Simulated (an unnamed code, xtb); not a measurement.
Molecule: sum formula SiOBr (charge 0, doublet). It need not be the lowest isomer of its formula. SMILES: O=[Si]Br

Atoms: Si1, O2, Br3. Bonds: Si1-O2, Si1-Br3.

Optimised bond lengths (Å) and angles (degrees) at several levels: GFN2-xTB with xtb; HF/def2-TZVP with the unnamed code; PBE/def2-TZVP with the unnamed code; r2SCAN/def2-TZVP with the unnamed code; B3LYP-D3(BJ)/def2-TZVP with the unnamed code.

| coordinate | GFN2-xTB | HF/def2-TZVP | PBE/def2-TZVP | r2SCAN/def2-TZVP | B3LYP-D3(BJ)/def2-TZVP |
|---|---|---|---|---|---|
| Si1-O2 | 1.506 | 1.486 | 1.542 | 1.526 | 1.526 |
| Si1-Br3 | 2.237 | 2.214 | 2.251 | 2.226 | 2.248 |
| O2-Si1-Br3 | 123.6 | 126.3 | 126.2 | 126.0 | 125.3 |
